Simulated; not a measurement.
The same group exchange along the group O, S, Te.

Computed with an electronic-structure code on PBE0-D4/def2-TZVP structures; ΔE is electronic, products minus reactants. CBS: MP2 limit from def2 TZ/QZ plus the TZ coupled-cluster correction, frozen cores. DFT in def2-TZVPP. Elements past krypton have def2 core potentials. For Te outer-core shells are correlated without core-valence functions, which leaves a few kJ/mol of doubt a bond. Each species was taken in one conformer, which may not be the lowest.

| reaction | PBE0-D4 (kcal/mol) | CCSD(T)/CBS(def2) (kcal/mol) |
| --- | --- | --- |
| `C=NC(=N)O` + `FC[SiH3]` → `OC(F)[SiH3]` + `C=NC=N` | 11.2 | 9.6 |
| `C=NC(=N)S` + `FC[SiH3]` → `FC([SiH3])S` + `C=NC=N` | 1.9 | 0.8 |
| `C=NC(=N)[TeH]` + `FC[SiH3]` → `FC([SiH3])[TeH]` + `C=NC=N` | 1.0 | -0.2 |

Largest T1 diagnostic: 0.015, for `C=NC(=N)O`.

Wall-clock times of runs on species here: PBE0-D4/def2-TZVP vibrational analysis (8 runs), 55 s to 3.1 min each. They ran on 2 to 4 threads of various AMD EPYC and Arm Neoverse processors (where recorded). Some shared hosts; development build.
